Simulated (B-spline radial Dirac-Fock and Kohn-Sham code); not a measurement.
# Lr: eigenvalues, ΔSCF and the reference

System: neutral lawrencium, configuration [Rn] 5f14 7s1 7p2 (an excited configuration).

The density-functional columns are spherical, spin-unpolarised Dirac-Kohn-Sham results without Breit or QED terms: −ε is minus the orbital energy of the initial state and ΔSCF the difference of two total energies. The reference in the last column comes from Dirac-Fock (average of configuration) total-energy differences with a finite nucleus, the Breit interaction including its frequency dependence, and self-energy and vacuum-polarisation corrections. All numbers are from an atomic code on a B-spline grid, in eV; a selection of levels is shown. For the 1s level of heavy atoms much of the gap between ΔSCF and the reference is the Breit and QED part, -1104.4 eV here; for other levels the error of the functional can be larger.

```csv
level,LDA −ε,LDA ΔSCF,Dirac-Fock
K (1s),153146.8,154084.3,152966.2
L1 (2s),29923.1,30104.7,30101.3
L2 (2p1/2),29034.4,29278.9,29112.0
L3 (2p3/2),22211.5,22383.6,22367.1
M1 (3s),7816.6,7869.1,7943.8
M2 (3p1/2),7394.9,7453.0,7490.7
M3 (3p3/2),5777.3,5823.7,5879.5
M4 (3d3/2),5111.7,5169.0,5187.5
M5 (3d5/2),4808.2,4862.0,4888.7
N1 (4s),2118.1,2139.4,2194.3
N2 (4p1/2),1918.6,1940.3,1981.9
N3 (4p3/2),1473.5,1492.0,1535.2
N4 (4d3/2),1158.6,1177.6,1204.3
N5 (4d5/2),1081.1,1099.3,1126.4
N6 (4f5/2),665.8,685.6,689.3
N7 (4f7/2),643.9,663.3,667.9
O1 (5s),498.9,508.9,529.0
O2 (5p1/2),414.4,424.3,438.5
O3 (5p3/2),295.4,304.3,322.2
O4 (5d3/2),171.9,180.2,188.8
O5 (5d5/2),154.5,162.6,171.5
O6 (5f5/2),17.40,24.29,21.44
O7 (5f7/2),14.73,21.51,18.88
P2 (6p1/2),48.87,54.78,54.16
P3 (6p3/2),30.28,35.45,34.57
Q1 (7s),7.75,10.70,9.67
"Q2,3 (7p)",2.75,4.89,4.01
```

Values without a named source are computed, but for edge energies of neutral atoms, which are taken from tables.
